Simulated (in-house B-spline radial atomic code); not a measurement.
**Ionising the curium ion Cm⁵⁺ with different functionals**

Computed with an all-electron radial atomic-structure program (B-spline basis): four-component Dirac-Coulomb Hamiltonian, Fermi nucleus of rms radius 5.81532 fm, spin-restricted, spherical fractional occupations for the functionals, and exact exchange of hybrids averaged over the configuration. The ionisation energy is the difference of two self-consistent energies, [Rn] 5f5 → [Rn] 5f4, without Breit or QED terms; ε is the level of the shell that loses the electron (mean over j). The electron is taken from both j subshells in proportion to 2j + 1, so the result is a j average, not the step between ground levels.

```json
{"method": "PBE0", "rung": "global hybrid", "ΔSCF (eV)": "70.98", "-ε(5f) (eV)": "64.88"}
{"method": "LC-wPBE", "rung": "range-separated hybrid", "ΔSCF (eV)": "?", "-ε(5f) (eV)": "?"}
{"method": "CAM-B3LYP", "rung": "range-separated hybrid", "ΔSCF (eV)": "?", "-ε(5f) (eV)": "?"}
{"method": "wB97X", "rung": "range-separated hybrid", "ΔSCF (eV)": "70.82", "-ε(5f) (eV)": "67.29"}
```

What does LC-wPBE give?

ΔSCF 71.03 eV, and -ε(5f) = 67.57 eV.

What does CAM-B3LYP give?

ΔSCF 70.86 eV, and -ε(5f) = 66.24 eV.

Among the functionals, which spreads more, the ΔSCF values or the orbital energies?

The orbital energies: ΔSCF values span about 0.22 eV and the orbital energies 2.69 eV; here energy differences depend much less on the functional than eigenvalues do.

How do they compare with the NIST value?

NIST lists 69 eV ± 2 (tabulated theory, ground level to ground level). Errors run from +1.72 to +1.93 eV; all lie within about twice that uncertainty, so the table can't rank the methods.

Cost: 4 timed runs behind this took 1.9 to 7.9 s of wall time each, on one thread (processor not recorded).
